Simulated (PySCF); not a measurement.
## Hg(NC)2 at several levels of theory

Computed with PySCF 2.14.0 (density fitting, no spin-orbit coupling) at the geometry relaxed with PBE0:

```xyz
5
Hg(NC)2 (singlet)
Hg    0.0000    0.0000    0.6257
N     1.9553    0.0000    0.6261
C     3.1347    0.0000    0.6277
N    -1.9553    0.0000    0.6261
C    -3.1347    0.0000    0.6277
```

| level | basis | state | HOMO (eV) | gap (eV) | charge on Hg1 (e) | dipole about the centre of mass (D) | largest force component (eV/Å) |
| --- | --- | --- | --- | --- | --- | --- | --- |
| PBE0 | Hg def2-SVP with ECP60, N def2-SVP, C def2-SVP | singlet | -8.75 | 7.28 | 0.77 | 0.00 | 0.01 |
| revPBE | the same | singlet | -7.16 | 4.72 | 0.67 | 0.00 | 1.71 |
| PBE0 | Hg def2-TZVP with ECP60, N def2-TZVP, C def2-TZVP | singlet | -8.98 | 7.25 | 0.82 | 0.00 | 0.88 |

Charges are Mulliken's, which hang on the basis. The relaxation used the grid (50, 194), these runs (75, 302) or, all-electron (x2c bases, spin-free X2C Hamiltonian), (99, 590).

(1) What does BLYP with Hg def2-SVP with ECP60, N def2-SVP, C def2-SVP give here?

Results:

(1) state singlet, HOMO (eV) -7.08, gap (eV) 4.61, charge on Hg1 (e) 0.63, dipole about the centre of mass (D) 0.00, largest force component (eV/Å) 1.43. Time: 5.5 s on 2 threads of Intel(R) Xeon(R) Platinum 8259CL CPU @ 2.50GHz (Skylake/Cascade Lake), with other jobs on the host, from an already converged density.
